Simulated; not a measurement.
Correlation energies from several functionals, in hartree. Species: Pb4+ [Xe] 4f14 5d10; U32+ [Kr] 4d10 4f14. Method: non-relativistic Kohn-Sham, exchange-only PBE, spin-polarised, spherical densities, point nucleus; computed with a radial shooting solver on a logarithmic mesh with Libxc functionals. Every spin shell is full or empty, so the densities are truly spherical. Functionals are evaluated on that one density, not self-consistently.

functional     Pb4+     U32+
PW92        -8.3665  -7.3474
VWN5        -8.4007  -7.3738
Chachiyo    -8.2784  -7.2947
PBE         -4.9251  -4.0770
PBEsol      -5.5038  -4.5687
LYP         -4.3241  -3.4858
P86         -5.5238  -4.7410
OP (B88)    -4.2611  -3.4933
TPSS        -4.9229  -4.0781
revTPSS     -4.9596  -4.0981
SCAN        -4.9277  -4.0623
r2SCAN      -4.9421  -4.0603
Tao-Mo      -4.8179  -3.9959

Of two timed runs behind this, the shorter took 0.29 s of wall time and the longer 0.37 s, on one thread (processor not recorded).
